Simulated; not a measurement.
Spin states of [C3H9OSi]+, started from a rough xTB geometry. Each multiplicity (1, 3) was relaxed separately from this start (or a copy with other small noise):

```xyz
14

C      2.2680    -0.8104     0.0459
C      1.1514    -0.2322    -0.8354
O      0.3295     0.6379     0.0218
Si    -1.0461     1.0410     0.6307
C     -2.6932     0.2898     0.2438
H      2.9569    -1.3680    -0.5453
H      1.8698    -1.4502     0.8029
H      2.8184    -0.0188     0.5307
H      1.5805     0.3880    -1.6061
H      0.5331    -1.0302    -1.2542
H     -0.6353     2.1957     1.4753
H     -2.5903    -0.7899     0.1136
H     -3.4411     0.4705     1.0298
H     -3.1017     0.6768    -0.6536
```

Charge 1. Energies are electronic, without zero-point terms. Only these multiplicities were tried. The multiplicity alone is fixed; the spatial state is the one that the search reached.

Task: Which multiplicity is lowest with r2SCAN/def2-TZVP (unrestricted), and by how much?

Result: Singlet < triplet. The singlet lies lowest; the triplet follows 67.3 kcal/mol above it.

```
state    ΔE (kcal/mol)  <S²>  point group     bonding  Hessian
-------  -------------  ----  -----------  ----------  -------
singlet            0.0  0.00           C1  same bonds  minimum
triplet           67.3  2.01           C1  same bonds  minimum
```

- singlet: Distances (Å): C1–C2 1.502, C1–H6 1.092, C1–H7 1.091, C1–H8 1.090, C2–O3 1.475, C2–H9 1.090, C2–H10 1.092, O3–Si4 1.565 (the first ones only); angles (°): C2–C1–H6 108.4, C2–C1–H7 111.6, C2–C1–H8 111.0, H6–C1–H7 108.0, H6–C1–H8 108.3, H7–C1–H8 109.4, C1–C2–O3 109.0, C1–C2–H9 112.4 (the first ones only).
- triplet: Bonds (Å): C1–C2 1.544, C1–H6 1.092, C1–H7 1.089, C1–H8 1.090, C2–O3 1.404, C2–H9 1.091, C2–H10 1.103, O3–Si4 1.686 (the first ones only); angles (°): C2–C1–H6 106.4, C2–C1–H7 111.2, C2–C1–H8 109.1, H6–C1–H7 109.6, H6–C1–H8 110.2, H7–C1–H8 110.3, C1–C2–O3 108.8, C1–C2–H9 112.9 (the first ones only).
